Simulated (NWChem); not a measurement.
Species: Al₂H₂F₄; SMILES of its parts [F][AlH][F].[F][AlH][F]

```xyz
8

Al     0.0000     1.2669     0.0000
Al     0.0000    -1.2669     0.0000
H      0.0000     0.0000     1.1800
F      1.4569     2.0432     0.0000
F     -1.4569     2.0432     0.0000
H      0.0000     0.0000    -1.1800
F      1.4569    -2.0432     0.0000
F     -1.4569    -2.0432     0.0000
```
Atoms are numbered in this order, from 1.

Program: NWChem. Coordinates come from a PBE0/def2-SVP optimisation. Level TPSS/def2-SVP: single points from the atomic guess with DIIS by default; each run changes one setting, and all converged runs end within 0.3 mHa of each other.

Q: Which setting needs the most SCF iterations, or fails (no DIIS, 40 % damping; defaults; no level shifting; DIIS on 3 Fock matrices; core-Hamiltonian guess)?

A: no DIIS, 40 % damping, with 32 against 7 for the defaults.
```csv
setting,SCF iterations
defaults,7
no level shifting,7
DIIS on 3 Fock matrices,8
"no DIIS, 40 % damping",32
core-Hamiltonian guess,11
```
